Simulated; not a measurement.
Values are calculated unless marked as measured or tabulated.
Mn2+, 23 electrons, occupied as [Ar] 3d5 (the NIST ground configuration). Code: a radial shooting solver on a logarithmic mesh with Libxc functionals. Model: Dirac Kohn-Sham, LDA (Slater exchange, Perdew-Wang correlation), spin-unpolarised, spherical densities, finite nucleus; open shells fill j = l - 1/2 first; Fermi nuclear charge, rms radius 3.7057 fm.

Unscreened Slater integrals over Kohn-Sham orbitals (hartree). Large and small components are both included. Empty in this configuration: 4s1/2.

F0(3d5/2,3d5/2): 0.80854
F2(3d5/2,3d5/2): 0.36853
F4(3d5/2,3d5/2): 0.22816
F0(3d5/2,3d3/2): 0.81015
F2(3d5/2,3d3/2): 0.36925
G2(3d5/2,3d3/2): 0.36901
G4(3d5/2,3d3/2): 0.22847
F0(3d5/2,3p3/2): 0.88977
F2(3d5/2,3p3/2): 0.41522
G1(3d5/2,3p3/2): 0.51602
G3(3d5/2,3p3/2): 0.31049
F0(3d5/2,3p1/2): 0.89373
G3(3d5/2,3p1/2): 0.31145
F0(3d5/2,4s1/2): 0.43565
G2(3d5/2,4s1/2): 0.062727
F0(3d3/2,3d3/2): 0.81176
F2(3d3/2,3d3/2): 0.36998
F0(3d3/2,3p3/2): 0.89174
F2(3d3/2,3p3/2): 0.41624
G1(3d3/2,3p3/2): 0.51713
G3(3d3/2,3p3/2): 0.31119
F0(3d3/2,3p1/2): 0.89573
G1(3d3/2,3p1/2): 0.51944
F0(3d3/2,4s1/2): 0.43590
G2(3d3/2,4s1/2): 0.062264
F0(3p3/2,3p3/2): 0.99564
F2(3p3/2,3p3/2): 0.49660
F0(3p3/2,3p1/2): 1.0007
G2(3p3/2,3p1/2): 0.49875
F0(3p3/2,4s1/2): 0.44832
G1(3p3/2,4s1/2): 0.031675
F0(3p1/2,3p1/2): 1.0058
F0(3p1/2,4s1/2): 0.44878
G1(3p1/2,4s1/2): 0.031339
F0(4s1/2,4s1/2): 0.35157

Cost: the run behind this needed 0.13 s of wall time on one thread (processor not recorded).
